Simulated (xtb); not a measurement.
H₄F₂Ga₂, singlet, geometry from GFN2-xTB (such geometries of metal compounds can be far from the true shape). Base run: GFN2-xTB run with xtb.

Input for xtb:
```
$ xtb mol.xyz --gfn 2 --json

# file mol.xyz
8

Ga     1.56446201     0.01320108     0.00068489
Ga    -1.56446201    -0.01320108    -0.00068489
F     -0.01047728     1.24119614     0.00902794
H      2.15845771     0.00795785     1.41089961
H      2.15951905     0.02847765    -1.40900930
F      0.01047728    -1.24119614    -0.00902794
H     -2.15951905    -0.02847765     1.40900930
H     -2.15845771    -0.00795785    -1.41089961
```

Each row names what was changed in the base input (with any setting that the change needs).

| change | ΔE vs base (mEh) | HOMO-LUMO gap (eV) | SCF cycles |
|---|---|---|---|
| base | 0.000 | 6.30 | 10 |
| acc = 0.1 | 0.000 | 6.30 | 11 |
| etemp = 5000 | -0.064 | 6.30 | 10 |
| gbsa = toluene | -8.462 | 6.26 | 10 |
| etemp = 1000 | 0.000 | 6.30 | 10 |

ALPB and GBSA are two models with their own fitted parameters for each solvent, which aren't always the measured dielectric constant.
